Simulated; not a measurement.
Q: All-electron calculation, non-relativistic Kohn-Sham, LB94 model potential, spin-polarised, spherical densities, point nucleus; open shells are filled with parallel spins first (spin-orbit coupling, left out, can overturn this in heavy ions). Program: a radial shooting solver on a logarithmic mesh with Libxc functionals. Response by self-consistent Sternheimer equations with the Hartree and adiabatic LDA kernel. For heavy and open-shell atoms this level of theory can miss by tens of per cent. Estimate the static dipole polarisabilities of Md ([Rn] 5f13 7s2) and Co+ ([Ar] 3d8) and the C6 coefficients of the three pairs.

A: alpha = 166.1 and 7.100 bohr^3; C6 = 2556 (Md-Md), 194.0 (Md-Co+), 24.55 (Co+-Co+) hartree bohr^6.

Timing: of two timed runs behind this, the shorter took 0.7 s of wall time and the longer 2.7 s, on one thread (processor not recorded).
